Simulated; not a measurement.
Species: neutral americium. Configuration: [Hg] 5f7 6p5.75 7s2 7p0.25 (fractional occupations, a model configuration).

Method: Dirac Kohn-Sham, PBE, spin-unpolarised, spherical densities, finite nucleus; open shells fill j = l - 1/2 first; Fermi nuclear charge, rms radius 5.9048 fm; computed with a radial shooting solver on a logarithmic mesh with Libxc functionals.

Energy parts (eV):
| part | energy |
|---|---|
| total | -829838.21 |
| kinetic | 1032936.31 |
| electron-nucleus | -2157200.84 |
| Hartree | 308253.58 |
| exchange-correlation | -13827.26 |

Orbitals (lengths in bohr, moments of r in powers of bohr):
| orbital | occ. | eigenvalue (eV) | <1/r> | <r^2> | small-component weight |
|---|---|---|---|---|---|
| 1s1/2 | 2 | -125077.6 | 129.8 | 0.0002391 | 1.37e-01 |
| 2s1/2 | 2 | -23648.76 | 33.07 | 0.003502 | 3.26e-02 |
| 2p1/2 | 2 | -22858.18 | 33.07 | 0.002392 | 3.28e-02 |
| 2p3/2 | 4 | -18364.06 | 23.65 | 0.003553 | 2.73e-02 |
| 3s1/2 | 2 | -6030.587 | 11.99 | 0.02267 | 1.12e-02 |
| 3p1/2 | 2 | -5663.771 | 11.91 | 0.02027 | 1.12e-02 |
| 3p3/2 | 4 | -4619.582 | 9.417 | 0.02635 | 9.60e-03 |
| 3d3/2 | 4 | -4034.282 | 9.321 | 0.01969 | 9.50e-03 |
| 3d5/2 | 6 | -3826.248 | 8.834 | 0.02130 | 9.10e-03 |
| 4s1/2 | 2 | -1564.374 | 5.146 | 0.1044 | 4.13e-03 |
| 4p1/2 | 2 | -1396.088 | 5.040 | 0.1036 | 4.03e-03 |
| 4p3/2 | 4 | -1119.459 | 4.184 | 0.1303 | 3.41e-03 |
| 4d3/2 | 4 | -850.6307 | 4.007 | 0.1286 | 3.20e-03 |
| 4d5/2 | 6 | -800.2802 | 3.836 | 0.1370 | 3.05e-03 |
| 4f5/2 | 6 | -446.4522 | 3.581 | 0.1282 | 2.71e-03 |
| 4f7/2 | 8 | -432.9703 | 3.517 | 0.1322 | 2.65e-03 |
| 5s1/2 | 2 | -351.0851 | 2.306 | 0.4400 | 1.37e-03 |
| 5p1/2 | 2 | -283.9386 | 2.195 | 0.4742 | 1.27e-03 |
| 5p3/2 | 4 | -216.0116 | 1.873 | 0.5973 | 1.05e-03 |
| 5d3/2 | 4 | -117.2720 | 1.651 | 0.7449 | 8.47e-04 |
| 5d5/2 | 6 | -107.1666 | 1.585 | 0.7976 | 7.99e-04 |
| 6s1/2 | 2 | -51.2618 | 0.9620 | 2.162 | 3.28e-04 |
| 6p1/2 | 2 | -31.8103 | 0.8491 | 2.731 | 2.59e-04 |
| 6p3/2 | 3.75 | -21.2134 | 0.7090 | 3.744 | 1.89e-04 |
| 7s1/2 | 2 | -4.2841 | 0.3132 | 18.14 | 3.57e-05 |
| 5f5/2 | 6 | -3.8364 | 1.024 | 2.274 | 3.65e-04 |
| 5f7/2 | 1 | -2.6879 | 0.9874 | 2.537 | 3.43e-04 |
| 7p1/2 | 0.25 | -1.6115 | 0.2304 | 33.70 | 1.80e-05 |
| 7p3/2 | 0 | -1.0337 | 0.1916 | 48.43 | 1.26e-05 |

The highest occupied level is 7p1/2 at -1.612 eV. Summed over all electrons, <r^2> = 101.2 bohr^2, which gives a Langevin (diamagnetic) susceptibility term of -80.2 x 10^-6 cm^3/mol. The electron density at the nucleus is 7.883e+06 e/bohr^3.

The calculation behind this needed 0.31 s on one thread of Arm Neoverse N1. The host was shared with other jobs, which can slow a run.
